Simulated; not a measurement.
# Redistribution: C2H4Cl2 + C2H2FI → C2H4ClI + C2H2ClF

Species: C2H4Cl2 `CC(Cl)Cl`, singlet; C2H2FI `C=C(F)I`, singlet; C2H4ClI `CC(Cl)I`, singlet; C2H2ClF (fluorochloroethylene) `C=C(F)Cl`, singlet. The partners trade Cl for I; both sit on C, so the bond types are kept.

Shapes, held fixed at every level: PBE0-D4/def2-TZVP. Programs: an electronic-structure code. The zero-point and thermal change to 298 K, harmonic and unscaled (PBE0-D4/def2-TZVP), is +0.1 kJ/mol.

Task: Estimate ΔH(298 K) of this reaction.

Result: The highest level, CCSD(T)/def2-TZVPP, gives ΔH(298 K) = -5.7 kJ/mol; the levels span -9.0 to -4.4. The column of differences is taken from that level and isn't an error. No measured value is set beside it here. For atoms past krypton def2 sets carry core potentials with scalar relativity. Outer-core shells of I are correlated in most correlated rows, in sets that cover them unevenly.

```csv
level,kind,ΔH(298 K) (kJ/mol),less CCSD(T)/def2-TZVPP
HF/def2-SVP,Hartree–Fock,-7.2,-1.5
B3LYP-D4/def2-TZVPP,global hybrid,-5.9,-0.2
PBE0-D4/def2-TZVPP,global hybrid,-7.3,-1.6
r2SCAN0-D4/def2-TZVPP,global hybrid,-7.3,-1.6
wB97X-V/def2-TZVPP,range-separated hybrid,-4.4,+1.3
CCSD/def2-SVP,coupled cluster or CI,-9.0,-3.3
CCSD(T)/def2-TZVPP,coupled cluster or CI,-5.7,0.0
```

Timing: 28 timed runs behind this (inputs of 6 to 8 atoms) took 2.1 s to 2 min of wall time each (median 5.1 s), on 2 to 4 threads of Arm Neoverse V2 (where recorded). Of these: PBE0-D4/def2-TZVPP single point (4 runs), 2.1 to 3.3 s each; PBE0-D4/def2-TZVP vibrational analysis (4 runs), 62 s to 2 min each. This isn't a like-for-like benchmark. Some hosts were shared, so the times are rough. The program was a development build.
